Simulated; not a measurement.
H6Al2O2, singlet, at a GFN2-xTB geometry (such geometries of metal compounds can be far from the true shape); HF/def2-SV(P).

Input for the program:
Input:
```yaml
crystal:
  periodic: [false, false, false]
  atoms:
    - {symbol: Al, position_ang: [1.36847946, 0.15965929, 0.00308650]}
    - {symbol: Al, position_ang: [-1.36847946, -0.15965929, -0.00308650]}
    - {symbol: O, position_ang: [-0.14081808, 1.20708910, -0.00529499]}
    - {symbol: H, position_ang: [-0.25165723, 2.15719961, -0.00946273]}
    - {symbol: H, position_ang: [2.06409913, 0.24681461, 1.37200260]}
    - {symbol: H, position_ang: [2.07156492, 0.23568967, -1.36267493]}
    - {symbol: O, position_ang: [0.14081808, -1.20708910, 0.00529499]}
    - {symbol: H, position_ang: [0.25165723, -2.15719961, 0.00946273]}
    - {symbol: H, position_ang: [-2.07156492, -0.23568967, 1.36267493]}
    - {symbol: H, position_ang: [-2.06409913, -0.24681461, -1.37200260]}
basis:
  gaussian:
    orbitals: def2-SV_P_.json
hamiltonian:
  xc: hf
scf: {lower_state_search: off}
```
The basis file holds def2-SV(P) in the JSON format of the Basis Set Exchange.

Question: Write the output that the program gives for this input, abridged.

Answer: 
```
Functional definition: HF
these checks for a lower state are left out or cut short: stability, starts, cluster_reference, orbital_swaps, neighbouring_geometries, increment
760 factors; integrals over basis functions are off by at most 5.1e-4 eV
mean field evaluation 1: about -17327.4709 eV, gradient 4.2e1 eV
mean field evaluation 2: about -17327.8828 eV, gradient 4.3e1 eV
mean field evaluation 4: about -17331.5824 eV, gradient 2.8e0 eV
mean field evaluation 8: about -17331.6434 eV, gradient 7.1e-2 eV
mean field -17331.64342391 eV, -636.9261480187 hartree, gradient 6.3e-6 eV, S^2 0.000000; 0 other end points of the search recorded, 0 dependent functions left out
reference -17331.64342391 eV, -636.9261480187 hartree; 24, 24 occupied and 52, 52 virtual orbitals, 760 factors
Total energy: -17331.64342391 eV, -636.9261480187 hartree
Checks for a lower state left out: stability, starts, cluster_reference, orbital_swaps, neighbouring_geometries, increment
```
